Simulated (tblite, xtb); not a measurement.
C4H12F2In2, singlet, geometry from GFN2-xTB (such geometries of metal compounds can be far from the true shape). Base run: GFN1-xTB in xtb.

Geometry (Å):
```xyz
20

In     1.7904     0.0224     0.0045
In    -1.7910    -0.0223    -0.0048
F     -0.0219     1.4319    -0.0011
C      2.1722     0.0360     2.1986
H      1.9563    -0.9603     2.5744
H      1.4825     0.7605     2.6225
H      3.2005     0.3120     2.4131
C      2.1723     0.0194    -2.1898
H      1.9430    -0.9760    -2.5598
H      3.2042     0.2803    -2.4060
H      1.4924     0.7505    -2.6183
F      0.0216    -1.4322     0.0092
C     -2.1840    -0.0205     2.1874
H     -3.2013    -0.3356     2.4005
H     -2.0110     0.9884     2.5516
H     -1.4676    -0.7107     2.6241
C     -2.1568    -0.0353    -2.2019
H     -1.4567    -0.7523    -2.6215
H     -1.9471     0.9637    -2.5742
H     -3.1807    -0.3206    -2.4255
```
All else is at xtb's defaults.
Base energy -28.29326 Eh.

Programs used: tblite, xtb; a row that names a program was run with it.

The base run was repeated with changes; each row names its change, and settings that it needs were set with it.

```tsv
change	ΔE vs base (kJ/mol)	HOMO-LUMO gap (eV)	dipole (D)	G_solv (kcal/mol)	SCF cycles
base	0.00	3.72	0.02	-	11
alpb = chcl3	-57.4	3.74	0.02	-14.53	11
file = coord	0.00	3.72	0.02	-	11
program = tblite; method = gfn1; option = --spin-polarized	0.00	-	-	-	-
gbsa = chcl3	-68.2	3.74	0.02	-17.77	11
acc = 0.0001	0.00	3.72	0.02	-	14
etemp = 1000	0.00	3.72	0.02	-	11
program = tblite; method = gfn1; option = --grad	0.00	-	-	-	-
alpb = acetone	-50.8	3.73	0.02	-12.58	10
```

ALPB and GBSA are two models with their own fitted parameters for each solvent, which aren't always the measured dielectric constant.
